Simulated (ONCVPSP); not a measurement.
PBE ONCV dataset for Rb, scalar-relativistic all-electron reference.

ONCVPSP 4.0.1 was run on this input:

```
# ATOM AND REFERENCE CONFIGURATION
# atsym  z   nc   nv     iexc    psfile
  Rb 37.00    6    3        4      upf
#
#   n    l    f
    1    0    2.00
    2    0    2.00
    2    1    6.00
    3    0    2.00
    3    1    6.00
    3    2   10.00
    4    0    2.00
    4    1    6.00
    5    0    1.00
#
# PSEUDOPOTENTIAL AND OPTIMIZATION
# lmax
    2
#
#   l,   rc,      ep,       ncon, nbas, qcut
    0    1.90    0.00    4    8    5.60
    1    2.55    0.00    5    8    6.70
    2    2.20    0.08    4    8    4.20
#
# LOCAL POTENTIAL
# lloc, lpopt,  rc(5),   dvloc0
    4    3    1.75    0.00
#
# VANDERBILT-KLEINMAN-BYLANDER PROJECTORs
# l, nproj, debl
    0    3    0.60
    1    1    1.50
    2    2    2.20
#
# MODEL CORE CHARGE
# icmod, fcfact, rcfact
    2    0.60    1.15
#
# LOG DERIVATIVE ANALYSIS
# epsh1, epsh2, depsh
   -3.00    5.00    0.02
#
# OUTPUT GRID
# rlmax, drl
    6.00    0.01
#
# TEST CONFIGURATIONS
# ncnf
    4
# nvcnf
#   n    l    f
    3
    4    0    2.00
    4    1    6.00
    5    0    0.00
#
    3
    4    0    2.00
    4    1    6.00
    5    0    0.50
#
    4
    4    0    2.00
    4    1    6.00
    5    0    0.00
    5    1    1.00
#
    3
    4    0    2.00
    4    1    5.00
    5    0    1.00
#
```

Command:

```bash
oncvpsp.x < Rb.dat > Rb.out
```

Output (shortened: citation, most of the input echo, consistency checks and plot data are left out):

```
ONCVPSP  (Optimized Norm-Conservinng Vanderbilt PSeudopotential)
scalar-relativistic version 4.0.1

#   n    l    f        energy (Ha)
    1    0    2.00    -5.5248264E+02
    2    0    2.00    -7.3801351E+01
    2    1    6.00    -6.5422763E+01
    3    0    2.00    -1.0951336E+01
    3    1    6.00    -8.2640281E+00
    3    2   10.00    -3.8205859E+00
    4    0    2.00    -1.1720689E+00
    4    1    6.00    -5.8667428E-01
    5    0    1.00    -8.2006474E-02

Reference configufation results
  iterations    26
  all-electron total energy (Ha)   -2.98119643D+03

Begin loop to  construct optimized pseudo wave functions
and semi-local pseudopoentials for all angular momenta

   Wellstate for l =  0  n =  6
     eigenvalue =   0.5180
     asymptotic potential =   1.0180
     half-point radius =  6.4031

Calculating optimized projector #   1

 for l=   0

    Fraction of norm inside rc  0.821341
    Optimizing pswf for qcut=   5.61 a_B^-1,  ecut=  15.71 Ha
    Residual kinetic energy error=  3.18D-05 Ha

    Energy error per electron        Cutoff
         Ha          eV             Ha
         0.01000     0.27211        8.97
         0.00100     0.02721       12.06
         0.00010     0.00272       14.42
         0.00001     0.00027       31.08

Calculating optimized projector #   2

 for l=   0

    Fraction of norm inside rc  0.026986
    Optimizing pswf for qcut=   5.61 a_B^-1,  ecut=  15.71 Ha
    Residual kinetic energy error=  5.90D-06 Ha

    Energy error per electron        Cutoff
         Ha          eV             Ha
         0.01000     0.27211        2.70
         0.00100     0.02721        9.44
         0.00010     0.00272       12.68
         0.00001     0.00027       15.19

Calculating optimized projector #   3

 for l=   0

    Fraction of norm inside rc  0.053613
    Optimizing pswf for qcut=   5.61 a_B^-1,  ecut=  15.71 Ha
    Residual kinetic energy error=  2.46D-05 Ha

    Energy error per electron        Cutoff
         Ha          eV             Ha
         0.01000     0.27211        7.36
         0.00100     0.02721       11.33
         0.00010     0.00272       14.17
         0.00001     0.00027       17.81

Calculating optimized projector #   1

 for l=   1

    Fraction of norm inside rc  0.887475
    Optimizing pswf for qcut=   6.71 a_B^-1,  ecut=  22.49 Ha
    Residual kinetic energy error=  2.76D-08 Ha

    Energy error per electron        Cutoff
         Ha          eV             Ha
         0.01000     0.27211        4.73
         0.00100     0.02721        7.64
         0.00010     0.00272       14.21
         0.00001     0.00027       17.31

   Wellstate for l =  2  n =  4
     eigenvalue =   0.0800
     asymptotic potential =   0.5800
     half-point radius =  6.6020

   Wellstate for l =  2  n =  6
     eigenvalue =   2.2800
     asymptotic potential =   2.7800
     half-point radius =  4.0625

Calculating optimized projector #   1

 for l=   2

    Fraction of norm inside rc  0.259897
    Optimizing pswf for qcut=   4.20 a_B^-1,  ecut=   8.83 Ha
    Residual kinetic energy error=  3.40D-04 Ha

    Energy error per electron        Cutoff
         Ha          eV             Ha
         0.01000     0.27211        5.19
         0.00100     0.02721        7.68
         0.00010     0.00272       15.21
         0.00001     0.00027       44.29

Calculating optimized projector #   2

 for l=   2

    Fraction of norm inside rc  0.157820
    Optimizing pswf for qcut=   4.20 a_B^-1,  ecut=   8.83 Ha
    Residual kinetic energy error=  9.31D-03 Ha

    Energy error per electron        Cutoff
         Ha          eV             Ha
         0.01000     0.27211        8.72
         0.00100     0.02721       13.56
         0.00010     0.00272       44.81
         0.00001     0.00027       59.90

Construct Vanderbilt / Kleinmman-Bylander projectors

B matrix Hermiticity error, ll=   0
   1   2    4.4790E-05
   1   3   -1.0593E-04
   2   3    9.6648E-06

  Orthonormal projector coefficients  2.6302E+01  4.3053E+00  5.9412E-01

B matrix Hermiticity error, ll=   2
   1   2   -8.1466E-05

  Orthonormal projector coefficients -5.4657E+00  6.7955E-01

Model core correction analysis
  based on d2Exc/dn_idn_j

d2excae - all-electron derivatives

   -3.124851D-02   -2.650549D-02   -1.579378D-03
   -2.650562D-02   -2.561991D-02   -2.719769D-03
   -1.578225D-03   -2.716011D-03   -3.305254D-02

d2excps - pseudofunction derivatives with no core correction

   -3.642643D-02   -2.936348D-02   -1.935617D-03
   -2.936447D-02   -2.712050D-02   -2.937770D-03
   -1.934554D-03   -2.934035D-03   -3.307588D-02

rms 2nd derivative error    2.254706E-03

amplitude prefactor, scale prefactor
   18.3841    1.0905

d2excps - pseudofunction derivatives with core correction

   -3.053401D-02   -2.648416D-02   -1.523558D-03
   -2.648440D-02   -2.576309D-02   -2.716092D-03
   -1.522414D-03   -2.712338D-03   -3.304975D-02

rms 2nd derivative error    2.445335E-04

Pseudoatom total energy  -24.351586

Diagnostic tests using Vanderbilt-Kleinman-Bylander pseudopotentials
  1 or more projectors used as specified by nproj input data

   l    rcore       rmatch      e in        delta e   norm test  slope test

   0   1.9053118   1.9631612  -1.1720689  -0.0000011   1.0000786   1.0000844
   0   1.9053118   1.9631612  -0.0820065   0.0000008   1.0000334   1.0000273
   0   1.9053118   1.9631612   0.5179935   0.0000104   1.0002157   1.0002157

   1   2.5542719   2.6318251  -0.5866743  -0.0000005   0.9999984   1.0000008

   2   2.2126646   2.2798459   0.0800000  -0.0000003   1.0000336   1.0000336
   2   2.2126646   2.2798459   2.2800000   0.0000176   1.0001250   1.0001250

 Testing for bound ghosts
   n   l    E NL Schr. Eq   E Basis Diag.   E Cutoff

   1   0       -1.172070       -1.172050     96.22
   2   0       -0.082006        0.045079     96.22

   2   1       -0.586675       -0.586666     34.25

 Testing for highly-localized positive-energy ghosts
       l    <radius>/rc     E Basis Diag.   E Cutoff

       0        0.706705       16.316344     96.22  WARNING - GHOST(+)

Test configuration 0

   n   l     f        eae           eps        diff
   1   0  2.0000 -552.48263653
   2   0  2.0000  -73.80135132
   2   1  6.0000  -65.42276314
   3   0  2.0000  -10.95133622
   3   1  6.0000   -8.26402806
   3   2 10.0000   -3.82058588
   4   0  2.0000   -1.17206890   -1.17207003   -1.12D-06
   4   1  6.0000   -0.58667428   -0.58667474   -4.59D-07
   5   0  1.0000   -0.08200647   -0.08200563    8.46D-07

    Total energies and differences
      AE_ref= -2.98119643D+03  AE_tst= -2.98119643D+03  dif=  0.00D+00
      PS_ref= -2.43515862D+01  PS_tst= -2.43515862D+01  dif= -7.11D-15
      PSP excitation error=  7.11D-15

Test configuration 1

   n   l     f        eae           eps        diff
   1   0  2.0000 -552.69541296
   2   0  2.0000  -74.01395381
   2   1  6.0000  -65.63535569
   3   0  2.0000  -11.16379316
   3   1  6.0000   -8.47646182
   3   2 10.0000   -4.03298005
   4   0  2.0000   -1.38291274   -1.38295506   -4.23D-05
   4   1  6.0000   -0.79564317   -0.79562552    1.77D-05

    Total energies and differences
      AE_ref= -2.98119643D+03  AE_tst= -2.98104379D+03  dif=  1.53D-01
      PS_ref= -2.43515862D+01  PS_tst= -2.41989408D+01  dif=  1.53D-01
      PSP excitation error= -6.16D-06

Test configuration 2

   n   l     f        eae           eps        diff
   1   0  2.0000 -552.58119750
   2   0  2.0000  -73.89984079
   2   1  6.0000  -65.52125044
   3   0  2.0000  -11.04976564
   3   1  6.0000   -8.36244902
   3   2 10.0000   -3.91899164
   4   0  2.0000   -1.26989415   -1.26991035   -1.62D-05
   4   1  6.0000   -0.68387366   -0.68386779    5.87D-06
   5   0  0.5000   -0.15144507   -0.15144461    4.54D-07

    Total energies and differences
      AE_ref= -2.98119643D+03  AE_tst= -2.98113843D+03  dif=  5.80D-02
      PS_ref= -2.43515862D+01  PS_tst= -2.42935820D+01  dif=  5.80D-02
      PSP excitation error= -2.20D-06

Test configuration 3

   n   l     f        eae           eps        diff
   1   0  2.0000 -552.53605803
   2   0  2.0000  -73.85480499
   2   1  6.0000  -65.47618022
   3   0  2.0000  -11.00483281
   3   1  6.0000   -8.31750768
   3   2 10.0000   -3.87404476
   4   0  2.0000   -1.22503475   -1.22472726    3.07D-04
   4   1  6.0000   -0.63853642   -0.63820266    3.34D-04
   5   1  1.0000   -0.04943380   -0.04945200   -1.82D-05

    Total energies and differences
      AE_ref= -2.98119643D+03  AE_tst= -2.98114058D+03  dif=  5.59D-02
      PS_ref= -2.43515862D+01  PS_tst= -2.42958451D+01  dif=  5.57D-02
      PSP excitation error=  1.16D-04

Test configuration 4

   n   l     f        eae           eps        diff
   1   0  2.0000 -552.95709456
   2   0  2.0000  -74.26964827
   2   1  6.0000  -65.89190292
   3   0  2.0000  -11.41407606
   3   1  6.0000   -8.72663289
   3   2 10.0000   -4.28259674
   4   0  2.0000   -1.58551016   -1.58535371    1.56D-04
   4   1  5.0000   -0.97796556   -0.97784910    1.16D-04
   5   0  1.0000   -0.29663479   -0.29660905    2.57D-05

    Total energies and differences
      AE_ref= -2.98119643D+03  AE_tst= -2.98041955D+03  dif=  7.77D-01
      PS_ref= -2.43515862D+01  PS_tst= -2.35745889D+01  dif=  7.77D-01
      PSP excitation error= -1.14D-04
```

The run took about 4.9 s on one core of a shared server CPU.
